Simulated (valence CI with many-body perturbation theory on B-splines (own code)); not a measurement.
E1 line list for Ts110+

Calculated by valence CI with perturbative core correlation (CI+MBPT): five valence electrons over a frozen Dirac-Fock core [He], a basis of 11 s, 11 p, 10 d, 8 f, 5 g, 2 h functions for each j, with the one-electron correlation potential Σ1, the two-electron term Σ2, the three-electron term Σ3, Breit, model QED; selected CI, second order for the rest, scaled by the run's own slope (own B-spline code, finite nucleus).

The last digits are not significant, and no measured levels were compared; by estimate large intervals hold to a few tenths of a per cent, small ones and those within an open d or f shell to about a per cent. Among the levels kept, up to 5200 cm⁻¹ of a level comes from second order outside the variational space, and about a tenth of that is noise between levels of different J, which matters for small intervals. The start configuration was taken from a lighter ion of the sequence.

Lines 201 to 250 of 600 in falling wavelength, among levels below 41046 eV, chosen from the strongest by gf and those to the six lowest levels. Wavelengths and rates use the calculated energies. Electric multipoles are in the length gauge with retardation, E1 and E2 with the static RPA response of the core. Weak lines are less certain than strong ones. Lines between different terms over intervals too small for the method are left out, as are lines whose strength nearly cancels. The highest levels of a list are the least certain.

Levels are named by their leading jj configuration (3d3/2^4 stands for four electrons in 3d with j = 3/2), which in mixed levels can hold well under half, so a name can repeat and another be missing. Letters in brackets count levels of one name in rising energy.

```tsv
λ vac (nm)	Upper	Lower	A (s⁻¹)	S (a.u.)
0.3269	(2s^2 2p1/2^2 5g7/2) J=7/2	(2s^2 2p1/2^2 4f7/2) J=7/2	2.24e+13	3.10e-03
0.3230	(2s^2 2p1/2^2 5g9/2) J=9/2	(2s^2 2p1/2^2 4f7/2) J=7/2	6.43e+14	1.07e-01
0.3192	(2s^2 2p1/2^2 5f5/2) J=5/2	(2s^2 2p1/2^2 4d5/2) J=5/2	2.69e+13	2.59e-03
0.3183	(2s^2 2p1/2 2p3/2 3d3/2) J=5/2 [b]	(2s 2p1/2^2 2p3/2 3s) J=3/2 [b]	2.92e+12	2.79e-04
0.3179	(2s^2 2p1/2 2p3/2 3d3/2) J=3/2 [b]	(2s 2p1/2^2 2p3/2 3s) J=3/2 [b]	1.47e+12	9.33e-05
0.3143	(2s^2 2p1/2^2 5g7/2) J=7/2	(2s^2 2p1/2^2 4f5/2) J=5/2	6.44e+14	7.90e-02
0.3128	(2s^2 2p1/2^2 5f7/2) J=7/2	(2s^2 2p1/2^2 4d5/2) J=5/2	3.91e+14	4.73e-02
0.3090	(2s^2 2p1/2^2 5p3/2) J=3/2	(2s^2 2p1/2^2 4d3/2) J=3/2	3.51e+12	2.05e-04
0.3055	(2s^2 2p1/2 2p3/2 3d3/2) J=5/2 [b]	(2s 2p1/2^2 2p3/2 3s) J=3/2 [a]	2.23e+12	1.89e-04
0.3051	(2s^2 2p1/2 2p3/2 3d3/2) J=3/2 [b]	(2s 2p1/2^2 2p3/2 3s) J=3/2 [a]	3.76e+12	2.11e-04
0.3049	(2s^2 2p1/2^2 7s) J=1/2	(2s^2 2p1/2^2 5p1/2) J=1/2	1.24e+13	3.47e-04
0.3034	(2s^2 2p1/2 2p3/2 3d3/2) J=1/2 [b]	(2s 2p1/2^2 2p3/2 3s) J=3/2 [a]	5.44e+12	1.50e-04
0.3026	(2s^2 2p1/2^2 5d3/2) J=3/2	(2s^2 2p1/2^2 4p3/2) J=3/2	4.21e+13	2.31e-03
0.3019	(2s^2 2p1/2^2 7p1/2) J=1/2	(2s^2 2p1/2^2 5s) J=1/2	3.53e+13	9.58e-04
0.2962	(2s 2p1/2^2 2p3/2 3p3/2) J=3/2 [a]	(2s 2p1/2^2 2p3/2 3s) J=3/2 [b]	4.89e+12	2.51e-04
0.2938	(2s 2p1/2^2 2p3/2 3p3/2) J=5/2 [a]	(2s 2p1/2^2 2p3/2 3s) J=3/2 [b]	1.58e+13	1.19e-03
0.2937	(2s 2p1/2^2 2p3/2 3p3/2) J=3/2 [a]	(2s 2p1/2^2 2p3/2 3s) J=1/2	3.14e+12	1.57e-04
0.2934	(2s^2 2p1/2^2 5f5/2) J=5/2	(2s^2 2p1/2^2 4d3/2) J=3/2	3.70e+14	2.77e-02
0.2927	(2s 2p1/2^2 2p3/2 3p3/2) J=1/2 [a]	(2s 2p1/2^2 2p3/2 3s) J=3/2 [b]	3.15e+13	7.80e-04
0.2903	(2s 2p1/2^2 2p3/2 3p3/2) J=1/2 [a]	(2s 2p1/2^2 2p3/2 3s) J=1/2	2.07e+13	4.99e-04
0.2901	(2s^2 2p1/2^2 5d5/2) J=5/2	(2s^2 2p1/2^2 4p3/2) J=3/2	2.03e+14	1.47e-02
0.2893	(2s^2 2p1/2 2p3/2 3d3/2) J=3/2 [a]	(2s^2 2p1/2 2p3/2 3p1/2) J=3/2 [b]	2.35e+13	1.12e-03
0.2880	(2s^2 2p1/2 2p3/2 3d3/2) J=1/2 [a]	(2s^2 2p1/2 2p3/2 3p1/2) J=3/2 [b]	1.60e+13	3.77e-04
0.2878	(2s^2 2p1/2 2p3/2 3d3/2) J=5/2 [b]	(2s^2 2p1/2 2p3/2 3p1/2) J=3/2 [b]	1.14e+14	8.03e-03
0.2874	(2s^2 2p1/2 2p3/2 3d3/2) J=3/2 [b]	(2s^2 2p1/2 2p3/2 3p1/2) J=3/2 [b]	9.34e+13	4.38e-03
0.2869	(2s^2 2p1/2^2 6f5/2) J=5/2	(2s 2p1/2^2 2p3/2 3p1/2) J=3/2 [b]	7.20e+12	5.03e-04
0.2859	(2s^2 2p1/2 2p3/2 3d3/2) J=1/2 [b]	(2s^2 2p1/2 2p3/2 3p1/2) J=3/2 [b]	1.06e+14	2.45e-03
0.2851	(2s 2p1/2^2 2p3/2 3p3/2) J=3/2 [a]	(2s 2p1/2^2 2p3/2 3s) J=3/2 [a]	1.87e+14	8.53e-03
0.2844	(2s 2p1/2^2 2p3/2 3p3/2) J=5/2 [b]	(2s 2p1/2^2 2p3/2 3s) J=3/2 [b]	2.21e+14	1.51e-02
0.2834	(2s^2 2p1/2 2p3/2 3p3/2) J=1/2 [a]	(2s^2 2p1/2 2p3/2 3s) J=3/2 [b]	6.82e+13	1.53e-03
0.2834	(2s^2 2p1/2 2p3/2 3p3/2) J=3/2 [a]	(2s^2 2p1/2 2p3/2 3s) J=3/2 [b]	1.63e+14	7.32e-03
0.2831	(2s^2 2p1/2 2p3/2 3p3/2) J=1/2 [a]	(2s^2 2p1/2 2p3/2 3s) J=1/2	1.53e+14	3.42e-03
0.2831	(2s^2 2p1/2 2p3/2 3p3/2) J=3/2 [a]	(2s^2 2p1/2 2p3/2 3s) J=1/2	4.54e+13	2.03e-03
0.2829	(2s 2p1/2^2 2p3/2 3p3/2) J=5/2 [a]	(2s 2p1/2^2 2p3/2 3s) J=3/2 [a]	9.91e+13	6.64e-03
0.2826	(2s 2p1/2^2 2p3/2 3d3/2) J=5/2 [a]	(2s 2p1/2^2 2p3/2 3p1/2) J=3/2 [a]	9.13e+13	6.10e-03
0.2824	(2s^2 2p1/2 2p3/2 3p3/2) J=5/2 [a]	(2s^2 2p1/2 2p3/2 3s) J=5/2	1.28e+13	8.57e-04
0.2824	(2s^2 2p1/2 2p3/2 3p3/2) J=7/2	(2s^2 2p1/2 2p3/2 3s) J=5/2	2.60e+14	2.31e-02
0.2823	(2s^2 2p1/2^2 3d3/2) J=3/2	(2s^2 2p1/2^2 3p1/2) J=1/2	1.96e+14	8.70e-03
0.2822	(2s 2p1/2^2 2p3/2 3p3/2) J=7/2	(2s 2p1/2^2 2p3/2 3s) J=5/2	2.60e+14	2.31e-02
0.2822	(2s^2 2p1/2 2p3/2 3p3/2) J=3/2 [a]	(2s^2 2p1/2 2p3/2 3s) J=5/2	3.59e+13	1.59e-03
0.2821	(2s^2 2p1/2 2p3/2 3p3/2) J=5/2 [a]	(2s^2 2p1/2 2p3/2 3s) J=3/2 [a]	2.48e+14	1.65e-02
0.2820	(2s 2p1/2^2 2p3/2 3p3/2) J=3/2 [b]	(2s 2p1/2^2 2p3/2 3s) J=3/2 [b]	1.15e+14	5.08e-03
0.2819	(2s^2 2p1/2 2p3/2 3p3/2) J=1/2 [a]	(2s^2 2p1/2 2p3/2 3s) J=3/2 [a]	3.78e+13	8.34e-04
0.2819	(2s 2p1/2^2 2p3/2 3p3/2) J=1/2 [a]	(2s 2p1/2^2 2p3/2 3s) J=3/2 [a]	1.93e+14	4.27e-03
0.2819	(2s 2p1/2^2 2p3/2 3d3/2) J=3/2 [b]	(2s 2p1/2^2 2p3/2 3p1/2) J=3/2 [b]	8.62e+13	3.81e-03
0.2818	(2s^2 2p1/2 2p3/2 3p3/2) J=3/2 [a]	(2s^2 2p1/2 2p3/2 3s) J=3/2 [a]	1.33e+13	5.89e-04
0.2818	(2s 2p1/2^2 2p3/2 3d3/2) J=5/2 [a]	(2s 2p1/2^2 2p3/2 3p1/2) J=5/2	1.05e+14	6.95e-03
0.2818	(2s 2p1/2^2 2p3/2 3d3/2) J=3/2 [b]	(2s 2p1/2^2 2p3/2 3p1/2) J=1/2	1.09e+14	4.82e-03
0.2816	(2s 2p1/2^2 2p3/2 3p3/2) J=1/2 [b]	(2s 2p1/2^2 2p3/2 3s) J=3/2 [b]	1.18e+13	2.61e-04
0.2816	(2s 2p1/2^2 2p3/2 3d3/2) J=3/2 [a]	(2s 2p1/2^2 2p3/2 3p1/2) J=3/2 [a]	1.57e+14	6.92e-03
```

Timing: the run behind this took 62 s (wall time) on one thread of Intel Xeon Platinum 8488C (Sapphire Rapids). The host was shared with other jobs.
